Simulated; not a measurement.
Species: the tungsten ion W3+. Configuration: [Xe] 4f14 5d3. Calculated with a radial shooting solver on a logarithmic mesh with Libxc functionals: scalar-relativistic Kohn-Sham, exchange-only B88, spin-polarised, spherical densities, point nucleus; open shells are filled with parallel spins first (spin-orbit coupling, left out, can overturn this in heavy ions).

Radial electron density D(r) = 4 pi r^2 rho(r):

```
   r/bohr * D(r) (the largest magnitude, 134, reaches the edge; | marks zero)
 0.001428 |    *
  0.00192 |       *
 0.002602 |           *
 0.003498 |                 *
 0.004703 |                        *
 0.006374 |                               *
  0.00857 |                                     *
  0.01152 |                                        *
  0.01549 |                                       *
  0.02099 |                                    *
  0.02823 |                                     *
  0.03795 |                                             *
  0.05102 |                                                      *
  0.06915 |                                                    *
  0.09297 |                                           *
    0.125 |                                             *
    0.168 |                                                 *
   0.2278 |                                  *
   0.3062 |                         *
   0.4117 |                              *
   0.5579 |                      *
   0.7501 |           *
    1.009 |      *
    1.356 |   *
    1.838 | *
    2.471 *
    3.322 *
    4.466 *
    6.053 *
```

D(r) has 4 maxima, at r = 0.0124, 0.0566, 0.158, 0.418 bohr, and minima at 0.0239, 0.102, 0.294 bohr, inside which lie 1.90, 11.11, 29.80 electrons.

The calculation behind this took 0.33 s of wall time on one thread (processor not recorded).
